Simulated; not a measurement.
A nudged elastic band was laid between two geometries of CH$_{4}$FNSSi (9 atoms, charge 0, multiplicity 1).

Level of theory: RKS PBE-D4/def2-SVP.

```json
{
  "movable images": "7",
  "climbing image": "yes",
  "spring": "5.0 eV/Å²",
  "optimiser": "quadratic models (default)",
  "start path": "through a guess of the saddle point",
  "force threshold": "0.03 eV/Å",
  "iteration limit": "60",
  "end points": "relaxed"
}
```

Image 0:

```xyz
9
Properties=species:S:1:pos:R:3
F 0.047 2.225 0.460
C 0.229 1.110 -0.336
N 0.722 -0.015 0.382
Si -0.555 -1.188 0.156
S -1.419 0.445 -0.967
H 0.852 1.446 -1.196
H 1.675 -0.011 0.748
H -0.178 -2.401 -0.651
H -1.283 -1.659 1.387
```

Image 8:

```xyz
9
Properties=species:S:1:pos:R:3
F -0.148 1.447 0.949
C 0.117 0.856 -0.270
N 0.681 -0.493 0.050
Si -1.103 -1.563 -0.188
S -1.329 0.483 -1.281
H 0.855 1.509 -0.792
H 1.367 -0.781 -0.662
H 1.150 -0.485 0.972
H -1.501 -1.019 1.206
```

(1) What changes between the two ends?

(2) What energy profile does the band end with?

(3) What is the geometry of the highest image?

The band took 40 iterations and of the order of 5 core-minutes.

Answers

(1) Bonds broken: Si4–H8. Bonds formed: N3–H8.

(2) The run converged. The highest image is number 4 of 0 to 8, 253.2 kJ/mol above the first end and 145.5 kJ/mol above the last; the last end lies 107.7 kJ/mol above the first. The profile has 2 maxima (images 4, 7) with wells between them (image 6): this band takes more than one step, which may be the mechanism or a detour left from its start path. A vibrational analysis at the climbing image gives one clearly imaginary mode, 1375i cm⁻¹: a first-order saddle point. The orbitals stay closed-shell, which can raise the energy where a bond breaks towards radicals; this wasn't checked here.

```json
{"image": "0", "path coordinate (Å)": "0.00", "energy (kJ/mol)": "0.0", "Si4–H8 (Å)": "1.50", "N3–H8 (Å)": "2.75"}
{"image": "1", "path coordinate (Å)": "0.41", "energy (kJ/mol)": "8.2", "Si4–H8 (Å)": "1.50", "N3–H8 (Å)": "2.58"}
{"image": "2", "path coordinate (Å)": "0.82", "energy (kJ/mol)": "65.9", "Si4–H8 (Å)": "1.49", "N3–H8 (Å)": "2.22"}
{"image": "3", "path coordinate (Å)": "1.23", "energy (kJ/mol)": "177.9", "Si4–H8 (Å)": "1.52", "N3–H8 (Å)": "1.82"}
{"image": "4", "path coordinate (Å)": "1.64", "energy (kJ/mol)": "253.2", "Si4–H8 (Å)": "1.64", "N3–H8 (Å)": "1.41"}
{"image": "5", "path coordinate (Å)": "3.48", "energy (kJ/mol)": "141.5", "Si4–H8 (Å)": "3.45", "N3–H8 (Å)": "1.02"}
{"image": "6", "path coordinate (Å)": "5.33", "energy (kJ/mol)": "125.4", "Si4–H8 (Å)": "3.28", "N3–H8 (Å)": "1.03"}
{"image": "7", "path coordinate (Å)": "7.18", "energy (kJ/mol)": "158.0", "Si4–H8 (Å)": "2.78", "N3–H8 (Å)": "1.03"}
{"image": "8", "path coordinate (Å)": "9.03", "energy (kJ/mol)": "107.7", "Si4–H8 (Å)": "2.75", "N3–H8 (Å)": "1.03"}
```

(3) 
```xyz
9
Properties=species:S:1:pos:R:3:forces:R:3
F 0.252 1.978 0.581 0.00 0.00 0.00
C 0.210 0.971 -0.373 0.00 0.00 0.00
N 0.682 -0.268 0.177 0.00 0.00 0.00
Si -0.905 -1.386 0.102 0.00 0.00 0.00
S -1.522 0.531 -0.847 0.00 0.00 0.00
H 0.789 1.347 -1.246 0.00 0.00 0.00
H 1.560 -0.280 0.712 0.00 0.00 0.00
H 0.568 -1.437 -0.608 0.00 0.00 0.00
H -1.545 -1.504 1.485 0.00 0.00 0.00
```

The run took 2.7 min on 2 threads of AMD EPYC 9R45 96-Core Processor (Zen 5), on a shared host, peak memory 0.16 GiB.
